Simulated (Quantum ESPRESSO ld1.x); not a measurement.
The numbers below are computed, except where a source is named.
Ionisation ladder of neptunium, from Np LXXXIX to Np XCIII. Each ion is in the ground configuration listed by NIST, and IE = E(next ion) - E(this ion), with E = 0 for the bare nucleus. Level of theory: Dirac Kohn-Sham, LDA (Slater exchange, Perdew-Zunger correlation), spin-unpolarised, spherical densities, point nucleus; open shells are shared between the two j in proportion to 2j + 1 (ld1.x of Quantum ESPRESSO 7.5).

species	configuration	E (hartree)	IE, Delta-SCF (eV)	<r> HOMO (bohr)	IE, NIST (eV)	kind	error (eV)
Np LXXXIX	[He] 2s2 2p1	-13451.68	29660	0.0528	32500	theory	-2839.9
Np XC	[He] 2s2	-12361.69	33404	0.0536	33300	theory	+103.7
Np XCI	[He] 2s1	-11134.13	33803	0.0534	33722	theory	+81.2
Np XCII	[He]	-9891.88	133781	0.0134	132911	theory	+869.6
Np XCIII	1s1	-4975.53	135391	0.0133	135202	theory	+189.0

Reference values: NIST Atomic Spectra Database (exp. = measured, semi-emp. = semi-empirical, theory = theoretical value adopted there). The ionisation energy per charge of the ion left behind rises most, in proportion, at Np XCII ([He]), from 371.47 to 1454.1 eV. Spin polarisation and multiplet splitting are left out, so open shells lie too high by an amount that depends on their filling. Sharing an open shell by 2j + 1 raises it above the true ground level by a part of the spin-orbit splitting, which enters the differences from NIST. Nuclear size, the Breit interaction and QED, all absent here, shift the 1s and 2s values of heavy ions.

Beside tabulated values, note that spin-unpolarised runs miss the spin-polarisation part of the exchange energy of open shells.

Time and hardware: 5 timed runs behind this needed 0.76 to 0.86 s of wall time each (median 0.78 s), on one thread (processor not recorded).
